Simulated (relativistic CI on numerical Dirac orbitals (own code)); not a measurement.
Computed by Dirac-Coulomb-Breit CI, separate exchange-only KLI orbitals for each configuration, model QED, unscaled Slater integrals (own radial code, finite nucleus).

The strongest absorption lines from the ground level of an ion, among the configurations computed and to levels below about 232 eV (vacuum wavelength in nm, gf): 5.3398 (0.48), 7.2738 (19), 7.2811 (39), 7.3066 (29), 7.3437 (0.53), 7.4067 (1.1), 9.1212 (0.41), 9.1643 (0.62).

Task: Which ion is it?
A. Cm XX
B. Cm XXII
C. Cm XVIII
D. Cf XXII

Result: A. Cm XX has 77 electrons and the ground level 5s2 5p6 5d9 2D_5/2; the strongest line goes to 5s2 5p6 5d8 5f 2F°_7/2. The pattern of lines fixes the number of electrons, and along that sequence the line energies rise steadily with the charge (about as its square where n changes within one kind of shell, about linearly where n is kept but much faster in heavy ions where fine structure, which grows about as Z⁴, sets the gap, and irregularly where shells cross), which fixes Z. Configurations outside the model, such as inner-shell arrays, can give stronger lines. At this charge energies of transitions that change n are usually good to better than 1 %, and those within a shell (Δn = 0) to a few per cent.

LS names give the leading component of a level, which can be under half, so a name can repeat, a term be missing and a line seem to break the LS rules.

Run time: the run behind this took 1.6 s of wall time on one thread of Intel Xeon 6975P-C (Granite Rapids). The host was shared with other jobs, which can slow a run.
